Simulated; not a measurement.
Species: Bh II. Configuration: [Rn] 5f13.5 6d4.5 7s2 (fractional occupations, a model configuration).

Method: scalar-relativistic Kohn-Sham, PBE, spin-polarised, spherical densities, finite nucleus; open shells are filled with parallel spins first (spin-orbit coupling, left out, can overturn this in heavy ions); Fermi nuclear charge, rms radius 5.97 fm (estimated from 0.836 A^(1/3) + 0.57 fm); computed with a radial shooting solver on a logarithmic mesh with Libxc functionals.

Energy parts (hartree):
total: -41478.9797
kinetic: 52902.3104
electron-nucleus: -108709.8189
Hartree: 14953.2794
exchange-correlation: -624.7506

Orbitals (lengths in bohr, moments of r in powers of bohr; <r^-3> diverges for s and p1/2; r(max) is where P^2 peaks):
orbital	occ.	eigenvalue (hartree)	<1/r>	<r^-3>	<r>	r(max)
1s up	1	-6242.866	166.8	-	0.01069	0.005940
1s down	1	-6242.866	166.8	-	0.01069	0.005940
2s up	1	-1243.231	39.42	-	0.04483	0.03748
2s down	1	-1243.226	39.42	-	0.04483	0.03748
2p up	3	-963.7149	29.47	93240	0.04412	0.03389
2p down	3	-963.7108	29.47	93240	0.04412	0.03389
3s up	1	-329.0335	14.21	-	0.1165	0.1077
3s down	1	-329.0281	14.21	-	0.1165	0.1077
3p up	3	-253.8921	11.50	24050	0.1247	0.1147
3p down	3	-253.8863	11.50	24050	0.1247	0.1147
3d up	5	-203.6619	10.43	2257	0.1146	0.09467
3d down	5	-203.6555	10.43	2257	0.1146	0.09467
4s up	1	-91.64901	6.229	-	0.2489	0.2386
4s down	1	-91.64308	6.228	-	0.2489	0.2386
4p up	3	-67.27787	5.192	6833	0.2757	0.2632
4p down	3	-67.27281	5.191	6833	0.2757	0.2632
4d up	5	-48.13844	4.662	600.6	0.2846	0.2657
4d down	5	-48.13245	4.662	600.6	0.2846	0.2657
4f up	7	-29.69136	4.313	140.4	0.2720	0.2251
4f down	7	-29.68412	4.313	140.4	0.2719	0.2251
5s up	1	-22.83197	2.926	-	0.4965	0.4790
5s down	1	-22.81275	2.927	-	0.4965	0.4789
5p up	3	-14.84171	2.434	1874	0.5693	0.5429
5p down	3	-14.82126	2.434	1874	0.5693	0.5429
5d up	5	-8.03897	2.066	142.5	0.6481	0.5998
5d down	5	-8.01771	2.067	142.6	0.6478	0.5999
5f up	7	-1.79756	1.584	21.78	0.8250	0.6842
5f down	6.5	-1.76561	1.591	21.99	0.8195	0.6837
6s up	1	-4.02806	1.285	-	1.049	0.9734
6s down	1	-3.97890	1.294	-	1.044	0.9709
6p up	3	-2.03754	0.9866	327.0	1.320	1.185
6p down	3	-1.95579	0.9972	336.6	1.310	1.177
6d up	4.5	-0.53750	0.6430	12.63	1.987	1.613
6d down	0	-0.43751	0.6322	12.36	2.044	1.604
7s up	1	-0.58791	0.4818	-	2.625	2.315
7s down	1	-0.50817	0.4608	-	2.733	2.365

The highest occupied level is 7s down at -13.828 eV. The electron density at the nucleus is 2.567e+07 e/bohr^3 (large components only). The density falls to 0.001 e/bohr^3 at r = 4.34 bohr. The spin density at the nucleus is -10.8 e/bohr^3 (1s -0.2, 2s -8.7, 3s -3.6, 4s 10.8, 5s -14.8, 6s -119.9, 7s 125.6). Spin moment in Bohr magnetons: 5. Summed over all electrons, <r^2> = 72.10 bohr^2, which gives a Langevin (diamagnetic) susceptibility term of -57.1 x 10^-6 cm^3/mol.

The run behind this needed 0.46 s on one thread (processor not recorded).
